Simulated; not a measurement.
Species: Tl IV. Configuration: [Kr] 4d10 4f14 5s1.75 5p6 5d10 6s0.25 (fractional occupations, a model configuration). Method: scalar-relativistic Kohn-Sham, exchange-only PBE, spin-polarised, spherical densities, finite nucleus; open shells are filled with parallel spins first (spin-orbit coupling, left out, can overturn this in heavy ions); Fermi nuclear charge, rms radius 5.4759 fm; computed with a radial shooting solver on a logarithmic mesh with Libxc functionals.

Normalised radial functions P(r) = r R(r), r in bohr:

r         5d down
0.002808   0.0002
0.003806   0.0004
0.005158   0.0008
0.006991   0.0018
0.009474   0.0040
0.01274    0.0086
0.01726    0.0183
0.0234     0.0374
0.03171    0.0725
0.04297    0.1307
0.05824    0.2122
0.0783     0.2943
0.1061     0.3259
0.1438     0.2230
0.1949    -0.0498
0.2642    -0.3720
0.358     -0.4731
0.4852    -0.1677
0.6523     0.3877
0.8841     0.8580
1.198      0.9572
1.624      0.7281
2.201      0.3982
2.983      0.1512
4.01       0.0367
5.435      0.0044
7.365      0.0002

5d down: eigenvalue -44.018 eV, 2 radial nodes at r = 0.186, 0.534 bohr, <r> = 1.34 bohr, 90 % of the charge inside 2.02 bohr.

The calculation behind this took 0.38 s (wall time) on one thread (processor not recorded).
